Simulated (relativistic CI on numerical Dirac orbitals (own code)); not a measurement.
**Electric-dipole transitions in Rf LXXXVI**

These numbers are calculated, not measured: Dirac-Coulomb-Breit CI, KLI orbitals optimised for each configuration, QED by a radiative potential, unscaled Slater integrals (own radial code, finite nucleus).

Configuration list (outside the closed core [Ne]): 3s2 3p6 3d, 3s2 3p5 3d2, 3s 3p6 3d2, 3s2 3p6 4s, 3s2 3p6 4p, 3s2 3p6 4d, 3s2 3p5 3d 4s, 3s2 3p6 4f, 3s2 3p5 3d 4p, 3p6 3d3, 3p5 3d4, 3p5 3d3 4s. Double excitations out of closed p, d and f shells are left out; levels of such configurations are missing from the list, as are those of other unlisted configurations, and high levels can miss mixing partners. These lack a partner that the ground configuration has and come out too high: 3s2 3p5 3d 4p.

| λ vac (Å) | Lower | Upper | A (s⁻¹) | gf | Branching (%) |
| --- | --- | --- | --- | --- | --- |
| 2.0898 | 3s2 3p6 3d 2D_3/2 [1] | 3s2 3p6 4f 2F°_5/2 [119] | 9.22e+14 | 3.62e+00 | 93.8 |
| 2.2069 | 3s2 3p6 3d 2D_5/2 [2] | 3s2 3p6 4f 2F°_7/2 [120] | 9.32e+14 | 5.44e+00 | 100.0 |
| 2.4800 | 3s2 3p6 3d 2D_5/2 [2] | 3s2 3p5 3d 4s 2P°_3/2 [86] | 1.55e+14 | 5.72e-01 | 99.0 |
| 2.4964 | 3s2 3p6 3d 2D_5/2 [2] | 3s2 3p5 3d 4s 2D°_5/2 [85] | 1.43e+14 | 8.01e-01 | 99.6 |
| 2.5016 | 3s2 3p6 3d 2D_3/2 [1] | 3s2 3p5 3d 4s 2D°_3/2 [72] | 1.78e+14 | 6.67e-01 | 99.7 |
| 2.5030 | 3s2 3p6 3d 2D_3/2 [1] | 3s2 3p5 3d 4s 2F°_5/2 [71] | 1.04e+14 | 5.89e-01 | 99.5 |
| 2.5064 | 3s2 3p6 3d 2D_3/2 [1] | 3s2 3p5 3d 4s 2F°_5/2 [70] | 8.76e+13 | 4.95e-01 | 99.5 |
| 2.5091 | 3s2 3p6 3d 2D_5/2 [2] | 3s2 3p5 3d 4s 2F°_7/2 [81] | 1.48e+14 | 1.12e+00 | 99.6 |
| 5.1759 | 3s2 3p6 3d 2D_3/2 [1] | 3s2 3p5 3d2 2D°_3/2 [34] | 1.13e+14 | 1.82e+00 | 99.9 |
| 5.1853 | 3s2 3p6 3d 2D_5/2 [2] | 3s2 3p5 3d2 2P°_3/2 [45] | 7.46e+13 | 1.20e+00 | 99.9 |
| 5.1855 | 3s2 3p6 3d 2D_3/2 [1] | 3s2 3p5 3d2 2P°_1/2 [33] | 5.67e+13 | 4.57e-01 | 99.9 |
| 5.2071 | 3s2 3p6 3d 2D_5/2 [2] | 3s2 3p5 3d2 2F°_7/2 [43] | 6.90e+13 | 2.24e+00 | 99.9 |
| 5.2210 | 3s2 3p6 3d 2D_5/2 [2] | 3s2 3p5 3d2 2D°_5/2 [42] | 7.24e+13 | 1.78e+00 | 99.9 |
| 5.3430 | 3s2 3p6 3d 2D_3/2 [1] | 3s2 3p5 3d2 4G°_5/2 [32] | 1.73e+13 | 4.45e-01 | 99.6 |
| 5.3479 | 3s2 3p5 3d2 2H°_11/2 [12] | 3s 3p6 3d2 2G_9/2 [53] | 7.49e+13 | 3.21e+00 | 60.7 |
| 5.3582 | 3s2 3p5 3d2 4F°_5/2 [5] | 3s 3p6 3d2 4F_5/2 [41] | 3.27e+13 | 8.46e-01 | 26.4 |
| 5.3603 | 3s2 3p5 3d2 2G°_7/2 [6] | 3s 3p6 3d2 4F_5/2 [41] | 8.24e+13 | 2.13e+00 | 66.5 |
| 5.3640 | 3s2 3p5 3d2 4G°_11/2 [23] | 3s 3p6 3d2 4F_9/2 [59] | 7.42e+13 | 3.20e+00 | 60.6 |
| 5.3663 | 3s2 3p5 3d2 2F°_7/2 [26] | 3s 3p6 3d2 2D_5/2 [60] | 7.17e+13 | 1.86e+00 | 58.7 |
| 5.3692 | 3s2 3p5 3d2 4G°_9/2 [9] | 3s 3p6 3d2 4F_7/2 [48] | 7.34e+13 | 2.54e+00 | 59.8 |
| 5.3698 | 3s2 3p5 3d2 4D°_3/2 [3] | 3s 3p6 3d2 4F_3/2 [40] | 4.63e+13 | 8.00e-01 | 37.7 |
| 5.3732 | 3s2 3p5 3d2 4F°_7/2 [10] | 3s 3p6 3d2 4F_5/2 [50] | 4.90e+13 | 1.27e+00 | 40.1 |
| 5.3765 | 3s2 3p5 3d2 2P°_3/2 [7] | 3s 3p6 3d2 4P_1/2 [44] | 1.15e+14 | 9.98e-01 | 93.3 |
| 5.3947 | 3s2 3p5 3d2 4F°_5/2 [5] | 3s 3p6 3d2 4F_3/2 [40] | 4.27e+13 | 7.46e-01 | 34.9 |
| 5.4141 | 3s2 3p5 3d2 2G°_9/2 [18] | 3s 3p6 3d2 2G_9/2 [53] | 3.47e+13 | 1.53e+00 | 28.2 |
| 14.486 | 3s2 3p6 3d 2D_5/2 [2] | 3s2 3p5 3d2 2P°_3/2 [31] | 5.64e+12 | 7.10e-01 | 100.0 |
| 14.529 | 3s2 3p6 3d 2D_5/2 [2] | 3s2 3p5 3d2 2D°_5/2 [30] | 7.21e+12 | 1.37e+00 | 99.6 |
| 14.575 | 3s2 3p6 3d 2D_3/2 [1] | 3s2 3p5 3d2 2F°_5/2 [21] | 6.09e+12 | 1.16e+00 | 99.6 |
| 14.704 | 3s2 3p6 3d 2D_3/2 [1] | 3s2 3p5 3d2 2D°_3/2 [20] | 5.47e+12 | 7.10e-01 | 99.9 |
| 15.085 | 3s2 3p6 3d 2D_5/2 [2] | 3s2 3p5 3d2 2F°_7/2 [28] | 2.01e+12 | 5.50e-01 | 100.0 |

Terms are leading LS components. Brackets give the number of a level in order of energy, since labels repeat. The list gives strong lines, with weight on those to low levels, without lines whose two gauges differ by over a factor of 2.5, among the lowest 200 of 570 levels, so that lines to higher ones, which can be the strongest, are missing. Levels whose partners in the same complex of configurations lie outside the list can be far off, and so can their lines. Rates are taken at the computed energies, electric ones in the length gauge.

At this charge energies of transitions that change n are usually good to better than 1 %, and those within a shell (Δn = 0) to a few per cent.

LS names give the leading component of a level, which can be under half, so a name can repeat, a term be missing and a line seem to break the LS rules.

The run behind this took 0.97 s on one thread of Arm Neoverse N1. The host was shared, so the time is rough.
